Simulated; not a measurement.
`[OH][Ga]([F])[Br]` + `CN(C)B(F)F` → `C[N](C)[Ga]([OH])[F]` + `FB(F)Br`  (redistribution)

Gas-phase electronic energies from the program, PBE0-D4/def2-TZVP geometries. CCSD(T)/CBS is the MP2 limit (def2-TZVPP, def2-QZVPP) plus CCSD(T) − MP2 in def2-TZVPP, frozen cores. DFT in def2-TZVPP. B3LYP here is the variant with VWN-RPA as its local correlation; programs differ in this. For Br, Ga outer-core shells are correlated without core-valence functions, which leaves a few kJ/mol of doubt a bond. Scalar relativity is left out up to krypton. One conformer a species, not always the lowest.

| level | ΔE (kcal/mol) | difference from CCSD(T)/CBS |
| --- | --- | --- |
| PBE-D4 | 32.6 | 0.2 |
| r2SCAN-D4 | 34.3 | 1.9 |
| ωB97X-V | 34.0 | 1.6 |
| ωB97M-V | 34.5 | 2.1 |
| PBE | 33.1 | 0.7 |
| B3LYP | 35.1 | 2.7 |
| HF/def2-TZVPP | 39.4 | 7.0 |
| MP2/def2-TZVPP | 31.9 | -0.5 |
| SCS-MP2/def2-TZVPP | 32.5 | 0.1 |
| CCSD/def2-TZVPP | 33.6 | 1.2 |
| CCSD(T)/def2-TZVPP | 32.8 | 0.4 |
| HF/def2-QZVPP | 39.2 | 6.8 |
| MP2/def2-QZVPP | 31.6 | -0.8 |
| SCS-MP2/def2-QZVPP | 32.3 | -0.1 |
| MP2/CBS(def2) | 31.5 | -0.9 |
| CCSD/CBS(def2) | 33.2 | 0.8 |
| CCSD(T)/CBS | 32.4 | 0 |

Largest T1 diagnostic among the species: 0.013.

From PBE to PBE0 (25 % exact exchange), in def2-TZVPP and without D4, ΔE moves by +1.9 kcal/mol. The D4 term adds −0.8 kcal/mol with B3LYP and −0.4 kcal/mol with PBE0; it sums over pairs of atoms, weighted by their polarisabilities, and B3LYP, whose exchange is more repulsive, gets the larger term.

CCSD(T)/CBS has its own doubt, a few kJ/mol and more with outer-core shells, so smaller differences from it don't rank the levels.

Wall times of runs on species here (4 to 13 atoms): PBE-D4/def2-TZVPP single point (4 runs), 1.4 to 4.9 s each on 2 to 4 threads, plus one NVIDIA H100 GPU for one of the runs; PBE0-D4/def2-TZVP vibrational analysis (3 runs), 24 s to 3.2 min each on 2 to 4 threads. They ran on various AMD EPYC and Arm Neoverse processors (where recorded). Some hosts and some GPUs were shared, and the program was a development build.
